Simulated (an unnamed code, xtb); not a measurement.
Two structures of C2H5CdF

We compare a, a singlet given by its coordinates, with b, `C[CH2][Cd][F]`, a singlet. Both are isolated molecules in the gas phase, relaxed with PBE0-D4/def2-SVP; the shapes shown needn't be the lowest conformers.

a (Å):

```xyz
9

C    -0.2638    0.7004   -0.9102
C     0.6261   -0.0789    0.0307
Cd   -0.3650   -1.0622    1.6699
F     1.2859   -1.0743   -0.6979
H     0.3203    1.1109   -1.7526
H    -1.0659    0.0782   -1.3366
H    -0.7358    1.5446   -0.3822
H     1.4110    0.5936    0.4224
H    -1.1242   -1.8589    2.9392
```

Close contacts (Å): C1–C2 1.51, C2–Cd3 2.15, C2–F4 1.40, C1–H5 1.10, C1–H6 1.10, C1–H7 1.10, C2–H8 1.11, Cd3–H9 1.68.

b (Å):

```yaml
atoms:
  - { symbol: C, position_ang: [-2.2266, -1.6052, -1.0601] }
  - { symbol: C, position_ang: [-0.9550, -1.7379, -1.8896] }
  - { symbol: Cd, position_ang: [0.8099, -1.9754, -0.7787] }
  - { symbol: F, position_ang: [2.4407, -2.1950, 0.2479] }
  - { symbol: H, position_ang: [-2.1980, -0.7327, -0.3888] }
  - { symbol: H, position_ang: [-2.4097, -2.4907, -0.4315] }
  - { symbol: H, position_ang: [-3.1125, -1.4827, -1.7072] }
  - { symbol: H, position_ang: [-0.8046, -0.8529, -2.5285] }
  - { symbol: H, position_ang: [-1.0146, -2.6034, -2.5688] }
```

Task: Estimate which is lower in electronic energy at CCSD(T)/def2-SVP + ΔMP2/def2-TZVPP, and by roughly how much.

Result: The CCSD(T)/def2-SVP + ΔMP2/def2-TZVPP calculation puts structure b lower, by 33.3 kcal/mol.

Level by level:

```
                             level          geometry  E(b) − E(a) (kcal/mol)  departure from the last row (kcal/mol)  job, with rough time for the two
                  PBE0-D4/def2-SVP  PBE0-D4/def2-SVP                     −29.9                                    +3.5                optimisation, 46 s
                       HF/def2-SVP  PBE0-D4/def2-SVP                     −31.8                                    +1.5           part of the CCSD(T) run
                      MP2/def2-SVP  PBE0-D4/def2-SVP                     −35.4                                    −2.1           part of the CCSD(T) run
                  CCSD(T)/def2-SVP  PBE0-D4/def2-SVP                     −32.7                                    +0.6                      single point
CCSD(T)/def2-SVP + ΔMP2/def2-TZVPP  PBE0-D4/def2-SVP                     −33.3                                                        single point, 44 s
```

None of the levels shown reverses the order. The largest departure from CCSD(T)/def2-SVP + ΔMP2/def2-TZVPP is that of PBE0-D4/def2-SVP, 3.5 kcal/mol. Levels run at GFN2-xTB geometries aren't shown. The last row adds to CCSD(T) the change of the MP2 difference between the two basis sets, here −0.6 kcal/mol.

With harmonic frequencies from PBE0-D4/def2-SVP (ideal gas, rigid rotor, one conformer each, 298.15 K, 1 atm): on the last row, ΔE + ΔZPE = −31.1, ΔH = −30.9, ΔG = −31.3 kcal/mol.

The correlated steps freeze 3 core orbitals. Atoms past krypton carry core potentials in the def2 sets and no spin–orbit term is included. Mirror images aren't counted in ΔG. Programs: unnamed code; the last row on 2 threads of Arm Neoverse V2 on a shared host.
